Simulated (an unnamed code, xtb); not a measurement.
One start relaxed at several levels (xtb for GFN2-xTB, else the unnamed code in def2-TZVP; correlated levels with the program's default frozen cores; the unnamed code runs unrestricted): [silene]+ (intended: bonds C1–Si2, C1–H3, C1–H4, Si2–H5, Si2–H6), reference geometry (rough parent molecule geometry).

```xyz
6

C      0.0788    -0.7337     0.6082
Si    -0.0657     0.6052    -0.5043
H     -0.7413    -1.0693     1.2190
H      0.9958    -1.2821     0.7372
H      1.0139     1.0993    -1.3483
H     -1.2813     1.3805    -0.7119
```
Charge +1, spin multiplicity 2.

CCSD(T) started from a stationary point reached with frozen-core MP2/def2-TZVP. The start has about C2v symmetry, which a relaxation tends to keep; saddle points are then followed down their imaginary modes, and whether a run stops on one can hang on numerical noise. Bonds are judged by distance (1.2 times the sum of covalent radii, 1.32 for bridging hydrogen, 1.5 where pieces are held stiffly; atoms across a flat four-ring of two O, N, S or halogen bridges, and doubly bridged s-block atoms, are not joined).

The multiplicity alone is fixed; the levels may sit in different spatial states.

```
level           first stationary point  lowering from it (kcal/mol)  final structure  point group  C–Si bonds (Å)  C–H bonds (Å)  Si–H bonds (Å)  lowest mode (cm⁻¹)  rough cost (core-s, shared machine)
--------  ----------------------------  ---------------------------  ---------------  -----------  --------------  -------------  --------------  ------------------  -----------------------------------
GFN2-xTB  first-order saddle, 82i cm⁻¹                          0.0       same bonds           C2           1.828          1.086           1.455                  91                                    -
r2SCAN                         minimum                          0.0       same bonds          C2v           1.795          1.087           1.469                 336                                   50
MP2                            minimum                          0.0       same bonds          C2v           1.791          1.085           1.461                 387                                   70
CCSD(T)                        minimum                          0.0       same bonds          C2v             ___            ___             ___                 ___       500 (from a pre-relaxed start)
```

**Question.** Estimate the withheld CCSD(T) entries.

**Answer.** 
- CCSD(T), C–Si bonds (Å): 1.797
- CCSD(T), C–H bonds (Å): 1.089
- CCSD(T), Si–H bonds (Å): 1.465
- CCSD(T), lowest mode (cm⁻¹): 373

GFN2-xTB: This xTB method has no spin polarisation; the multiplicity only sets the occupations.
r2SCAN: At the end point <S²> = 0.76.
MP2, CCSD(T): At the end point <S²> of the reference = 0.76.
